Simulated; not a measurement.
Input (PBE/def2-TZVPD):

Input:
```yaml
crystal:
  periodic: [false, false, false]
  atoms:
    - {symbol: Ga, position_ang: [0.33229674, 0.09962386, 0.36596543]}
    - {symbol: O, position_ang: [0.54446695, 0.03557473, -1.56196276]}
    - {symbol: H, position_ang: [-0.29118963, -0.18596325, -1.99132501]}
    - {symbol: O, position_ang: [-1.55636113, -0.33894457, 0.44754231]}
    - {symbol: H, position_ang: [-1.91485587, -0.47541784, -0.43823955]}
basis:
  gaussian:
    orbitals: def2-TZVPD
hamiltonian:
  xc: {name: PBE}
total_charge: -1
output: {forces: true}
```

End of the output:

```
integrals: 0.06 GiB planned
846 factors; their error is unknown
mean field: 0.48 GiB planned
mean field evaluation 1: about -56494.6621 eV, gradient 4.3e1 eV
mean field evaluation 2: about -56480.1266 eV, gradient 1.0e2 eV
mean field evaluation 4: about -56497.0910 eV, gradient 1.9e0 eV
mean field evaluation 8: about -56497.0706 eV, gradient 2.6e-1 eV
mean field evaluation 16: about -56497.0707 eV, gradient 5.6e-5 eV
mean field -56497.07071402 eV, -2076.2290536503 hartree, gradient 5.4e-5 eV, S^2 0.000000; 0 other end points of the search recorded, 0 dependent functions left out
the calculation of the forces begins
reference -56497.07075366 eV, -2076.2290551069 hartree; 25, 25 occupied and 127, 127 virtual orbitals, 846 factors
Total energy: -56497.07075366 eV, -2076.2290551069 hartree
Atom 0 at     0.332297     0.099624     0.365965 Å, force    -0.026361    -0.007903    -0.029032 eV/Å
Atom 1 at     0.544467     0.035575    -1.561963 Å, force     0.521132     0.129068     0.113890 eV/Å
Atom 2 at    -0.291190    -0.185963    -1.991325 Å, force    -0.422034    -0.109800    -0.181557 eV/Å
Atom 3 at    -1.556361    -0.338945     0.447542 Å, force     0.074021     0.049361     0.541565 eV/Å
Atom 4 at    -1.914856    -0.475418    -0.438240 Å, force    -0.146758    -0.060726    -0.444866 eV/Å
Dipole moment:    -0.158984    -0.047664    -0.175092 e Å
```
